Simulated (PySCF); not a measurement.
# Excitation energy of Ac by level of theory

Ac [Rn] 6d1 7s2 (2D) → Ac [Rn] 5f1 7s2 (2F), as a difference of total energies. Computed with PySCF 2.14 in cc-pVDZ-X2C (9s8p6d4f1g, 100 functions), with scalar relativity by spin-free X2C-1e. Correlated levels: valence: [Xe] 4f14 5d10 frozen. The calculations carry no spin-orbit coupling.

| method | excitation energy (eV) |
| --- | --- |
| UHF | 4.106 |
| MP2 (valence) | 4.369 |
| SCS-MP2 (valence) | 4.302 |
| CCSD (valence) | 4.510 |
| CCSD(T) (valence) | 4.559 |

Question: How much does correlation contribute at CCSD(T) (valence)?

Answer: 4.559 − (4.106) = 0.453 eV, measured against UHF.

A first-order spin-orbit estimate (lowest level to lowest level, LS coupling) adds 0.210 eV.

The basis was made for the ground configuration and has no added diffuse functions, so the excitation energy can come out too high.
